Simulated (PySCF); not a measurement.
**Dipole moment and polarisability of `C[Si@H]1C[Si@@H](CCl)C1`**

Compound: C4H11ClSi2.
SMILES with atom numbers: `[CH3:1][Si@H:2]1[CH2:3][Si@@H:4]([CH2:5][Cl:6])[CH2:7]1` (hydrogens: H8, H9, H10 on C1; H11 on Si2; H12, H13 on C3; H14 on Si4; H15, H16 on C5; H17, H18 on C7)

Geometry (PBE0-D3(BJ)/def2-SVP, Å), atoms numbered from 1 in this order:
```xyz
18
C4H11ClSi2 angstrom
C      2.061    1.233   -0.032
Si     1.343   -0.494    0.119
C     -0.054   -0.616    1.410
Si    -1.278   -0.610   -0.033
C     -2.040    1.109   -0.260
Cl    -3.003    1.525    1.196
C      0.120   -0.917   -1.286
H      2.615    1.509    0.879
H      1.265    1.978   -0.182
H      2.753    1.297   -0.887
H      2.444   -1.495    0.297
H     -0.162    0.188    2.153
H     -0.043   -1.580    1.944
H     -2.387   -1.613    0.005
H     -1.269    1.885   -0.383
H     -2.709    1.156   -1.132
H      0.180   -1.981   -1.568
H      0.150   -0.317   -2.207
```

Level: wB97X-D/def2-SVPD (PySCF), static field, nuclei fixed, core orbitals frozen in the response. The polarisability tensor in these axes (au):

```
x   126.96  -4.39  -5.45
y    -4.39 103.79   3.85
z    -5.45   3.85 101.83
```

Task: Give the principal values, the mean and the anisotropy Δα = √{½[(α1 − α2)² + (α2 − α3)² + (α1 − α3)²]}.

Result: Principal values 98.72, 104.74 and 129.12 au; mean 110.86 au = 16.43 Å³ = 18.28 × 10⁻⁴⁰ C²·m²/J; Δα = 27.88 au (25 % of the mean).

Task: What is the dipole moment, and where does it point?

Result: (1.48, -0.08, -1.46) D, 2.08 D in size, pointing from the negative to the positive side. Measured along this direction, the outermost atoms are Cl6 at the negative end and H10 at the positive end.

Task: In a dilute gas of rigid molecules at 400 K, how does the orientational term μ²/3kT compare with the electronic polarisability?

Result: In Gaussian units μ²/3kT = 26.11 Å³ against 16.43 Å³, a ratio of 1.59; the Debye molar polarisation (4π/3)N_A(α + μ²/3kT) is 107.3 cm³/mol, leaving out the vibrational part.

Task: Rayleigh depolarisation ratio (linearly polarised light, static tensor)?

Result: ρ = 3Δα²/(45ᾱ² + 4Δα²) = 2332.5/(553044 + 3109.9) = 0.00419.

Task: Traceless (Buckingham) quadrupole moment about the centre of nuclear charge: eigenvalues?

Result: -8.75, 3.14, 5.61 D·Å. The values depend on the origin, since the dipole doesn't vanish. The electronic extent ⟨r²⟩ about the same centre is 1634 bohr², a root-mean-square distance of 2.39 Å for the 80 electrons.

Isolated species at its PBE0-D3(BJ)/def2-SVP geometry (one conformer only).

These values come from a run that also computed excited states. The run took about 1.8 min of CPU time (one thread, shared machine).
